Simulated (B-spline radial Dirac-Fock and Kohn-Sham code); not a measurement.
Z = 101 (mendelevium), transition energy 1290 keV. These are calculated numbers from a radial finite-basis atomic code; the model is a Dirac-Hartree-Slater potential of the neutral atom with a Latter tail (no hole, which puts coefficients of high multipoles low close above an edge), finite nucleus with surface currents. Subshells that would emit electrons below 1 keV are left out, and so is internal pair formation.

Task: A pure transition shows α(K) = 0.108, L1/L2 = 4.26 and L1/L3 = 31.2. What is its multipolarity?
A. E2
B. E1
C. E3
D. M4
E. M2
F. M1
G. M3
H. E4

Result: G. For comparison, α(K), L1/L2, L1/L3 are E1 0.00282, 7.13, 22.7; E2 0.00847, 2.37, 22.2; E3 0.0181, 1.41, 21.4; E4 0.0324, 1.03, 17.8; M1 0.0328, 6.38, 310; M2 0.0696, 5.44, 113; M4 0.160, 3.46, 13.0.
